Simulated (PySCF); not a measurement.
A PySCF script (with the pyscf-properties extension) for the NMR shieldings of `CN(C)[Si@@H]1NC[Si@@H](O)N1`, C3H13N3OSi2, on a GFN2-xTB geometry:

```python
import basis_set_exchange as bse
import numpy as np
from pyscf import gto, dft
from pyscf.prop import nmr

atoms = """
C    -2.029689   -0.731672    0.953744
N    -1.710016    0.306645    0.010112
C    -2.724651    1.313485   -0.085106
Si   -0.126712    0.516705   -0.606805
N     0.453279   -1.008061   -1.125754
C     1.859398   -1.294729   -0.941157
Si    2.436036   -0.286430    0.567010
O     3.933357    0.346680    0.465490
N     1.172336    0.877516    0.495417
H    -2.142238   -0.330807    1.969214
H    -1.233856   -1.470820    0.954311
H    -2.970773   -1.218050    0.674643
H    -3.679763    0.861467   -0.374721
H    -2.873504    1.833195    0.870508
H    -2.444008    2.046131   -0.835544
H    -0.200656    1.606006   -1.590369
H     0.040787   -1.477245   -1.916373
H     2.439277   -1.028868   -1.836807
H     1.992951   -2.370200   -0.794849
H     2.546734   -1.052128    1.802957
H     4.156461    0.963174   -0.227348
H     1.094841    1.617390    1.169792
"""
names = dict.fromkeys(["C", "N", "Si", "O", "H"], "pcSseg-1")
basis = {el: gto.basis.parse(bse.get_basis(n, elements=[el], fmt="nwchem")) for el, n in names.items()}
mol = gto.M(atom=atoms, basis=basis, charge=0, verbose=0)
mf = dft.RKS(mol, xc="PBE0")
mf.grids.level = 2
mf.grids.alignment = dft.numint.BLKSIZE   # the property module wants whole blocks of grid points
mf.conv_tol = 1e-9
mf.kernel()

calc = nmr.RKS(mf)   # GIAO
C = mf.mo_coeff
Co = C[:, mf.mo_occ > 0]
resp = mf.gen_response(singlet=True, hermi=2)
def vind(x):   # induced exchange potential for any number of trial vectors
    d = np.einsum("pi,xij,qj->xpq", C, 2 * x.reshape(-1, C.shape[1], Co.shape[1]), Co, optimize=True)
    return np.einsum("xpq,pi,qj->xij", resp(d - d.transpose(0, 2, 1)), C, Co, optimize=True).ravel()
mo1, _ = nmr.rhf.solve_mo1(calc, with_cphf=vind)
sigma = calc.kernel(mo1)
for i, s in enumerate(sigma):   # ppm
    print("%2d %-2s %9.2f" % (i, mol.atom_pure_symbol(i), np.trace(s) / 3))
```

Q: Give the expected output.

A: 
```
 0 C     149.63
 1 N     225.63
 2 C     148.31
 3 Si    378.91
 4 N     242.69
 5 C     153.49
 6 Si    368.56
 7 O     283.47
 8 N     213.22
 9 H      29.49
10 H      28.32
11 H      29.53
12 H      29.32
13 H      29.30
14 H      28.71
15 H      26.63
16 H      31.67
17 H      29.34
18 H      28.96
19 H      26.68
20 H      30.21
21 H      30.72
```

These numbers come from an equivalent density-fitted implementation of the same equations, which agrees with the script to about 0.01 ppm for H and up to a few tenths of a ppm for heavy atoms, so last digits may differ.

Q: Turn these shieldings into chemical shifts. δ = σ(ref) − σ, references computed at the same level: 13C (186.93 ppm) and 29Si (349.16 ppm) and 1H (31.72 ppm) against TMS; 15N (267.73 ppm) vs NH3; 17O (336.08 ppm) against H2O.

A: Averaging equivalent atoms: C 0/2: 38.0; C 5: 33.4; N 8: 54.5; N 1: 42.1; N 4: 25.0; Si 6: -19.4; Si 3: -29.8; O 7: 52.6; H 15: 5.08; H 19: 5.04; H 18: 2.76; H 9/10/11/12/13/14: 2.61; H 17: 2.38; H 20: 1.51; H 21: 1.00; H 16: 0.05 ppm. Experimental scales use liquid or dissolved standards, which lie at an offset from isolated NH3 (liquid NH3: subtract about 20 ppm) and H2O (liquid H2O: subtract about 36 ppm).

Size and cost of the density-fitted run: 232 basis functions, 88 s wall time on 1 thread of an Arm Neoverse N1, shared host; peak memory 1.1 GiB.
